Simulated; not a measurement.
The gadolinium ion Gd12+, 52 electrons, occupied as [Kr] 4d10 4f5 5s1 (not the ground configuration).

Method: non-relativistic Kohn-Sham, PBE, spin-polarised, spherical densities, point nucleus; open shells are filled with parallel spins first (spin-orbit coupling, left out, can overturn this in heavy ions); relativity is left out, which matters for an element this heavy; computed with a radial shooting solver on a logarithmic mesh with Libxc functionals.

Energy parts (hartree):
total: -10781.5704
kinetic: 10778.7571
electron-nucleus: -25164.2117
Hartree: 3835.7173
exchange-correlation: -231.8330

Orbitals (lengths in bohr, moments of r in powers of bohr):
orbital,occ.,eigenvalue (hartree),<r^4>
1s up,1,-1738.147,1.423e-06
1s down,1,-1738.143,1.423e-06
2s up,1,-283.4963,0.0002403
2s down,1,-283.4903,0.0002403
2p up,3,-270.1101,0.0001532
2p down,3,-270.1055,0.0001532
3s up,1,-68.76628,0.008950
3s down,1,-68.64978,0.008913
3p up,3,-62.80637,0.008194
3p down,3,-62.69996,0.008155
3d up,5,-51.69734,0.005924
3d down,5,-51.62003,0.005884
4s up,1,-19.78238,0.2081
4s down,1,-19.57071,0.2082
4p up,3,-17.43498,0.2337
4p down,3,-17.22320,0.2338
4d up,5,-13.23795,0.3044
4d down,5,-13.02468,0.3051
5s up,1,-8.11584,3.550
4f up,5,-8.01557,0.5694
5s down,0,-7.93629,3.605
4f down,0,-7.79602,0.5807

The highest occupied level is 4f up at -218.11 eV. The electron density at the nucleus is 1.866e+05 e/bohr^3. The spin density at the nucleus is 111.1 e/bohr^3 (1s 0.3, 2s -0.3, 3s -4.7, 4s 1.3, 5s 114.4). Summed over all electrons, <r^2> = 13.20 bohr^2, which gives a Langevin (diamagnetic) susceptibility term of -10.5 x 10^-6 cm^3/mol. Spin moment in Bohr magnetons: 6.

The calculation behind this took 0.17 s of wall time on one thread (processor not recorded).
